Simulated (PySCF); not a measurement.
Vertical excitations of a molecule C₂H₆N₂Si₂ from TDA-LC-ωPBE/def2-SVPD in PySCF 2.14.0, as energy in eV (oscillator strength): 3.10 (0.001), 4.31 (0.011), 5.56 (0.007), 6.18 (0.049), 6.26 (0.091), 6.73 (0.042), 7.06 (0.095), 7.15 (0.025), 7.19 (0.017), 7.42 (0.008). Lowest triplet (TDA): 2.52 eV. The structure is a stationary point at r2SCAN-D4/def2-SVP. Other conformers were not sampled.

Which molecule gave these data?
A. N#C/C=N\[SiH2][SiH3]
B. N#C/C([SiH3])=N/[SiH3]
C. C1=NC=N[SiH2][SiH2]1
D. [SiH3]C1=NC=N[SiH2]1

C, C1=NC=N[SiH2][SiH2]1
